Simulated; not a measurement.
Species: Ra. Configuration: [Rn] 7s2. All-electron calculation, scalar-relativistic Kohn-Sham, PBE, spin-polarised, spherical densities, finite nucleus; Fermi nuclear charge, rms radius 5.7211 fm. Program: a radial shooting solver on a logarithmic mesh with Libxc functionals.

Normalised radial functions P(r) = r R(r), r in bohr:

```
   r/bohr * 5d, o 6p, + 7s (the largest magnitude, 1.15, reaches the edge; | marks zero, & curves that meet)
 0.003386                             &+
 0.004662                             &+
 0.006472                             *&
 0.008913                             *&
  0.01237                             & o
  0.01704                             +*o
  0.02347                            +|* o
  0.03257                            +|  &
  0.04486                            +| o  *
  0.06227                             &       *
  0.08576                          o  |+        *
    0.119                        o    | +     *
   0.1639                           o &
   0.2276                  *        + |   o
   0.3134               *           + |     o
   0.4351                          * o| +
   0.5992                    o        |   +           *
   0.8318                       o     +                          *
    1.145                        +    |      o               *
     1.59                        +    |          *      o
     2.19                             | + *             o
     3.04                             |*        &
    4.186                             *   o       +
    5.811                             *o       +
    8.003                             &   +
    11.11                             &+
     15.3                             &
```

5d: eigenvalue -69.224 eV, 2 radial nodes at r = 0.166, 0.461 bohr, <r> = 0.996 bohr, 90 % of the charge inside 1.46 bohr. 6p: eigenvalue -16.590 eV, 4 radial nodes at r = 0.0631, 0.180, 0.419, 0.978 bohr, <r> = 2.10 bohr, 90 % of the charge inside 3.05 bohr. 7s: eigenvalue -3.280 eV, 6 radial nodes at r = 0.0166, 0.0678, 0.174, 0.385, 0.836, 2.00 bohr, <r> = 4.74 bohr, 90 % of the charge inside 6.94 bohr.

Timing: the run behind this took 0.35 s of wall time on one thread (processor not recorded).
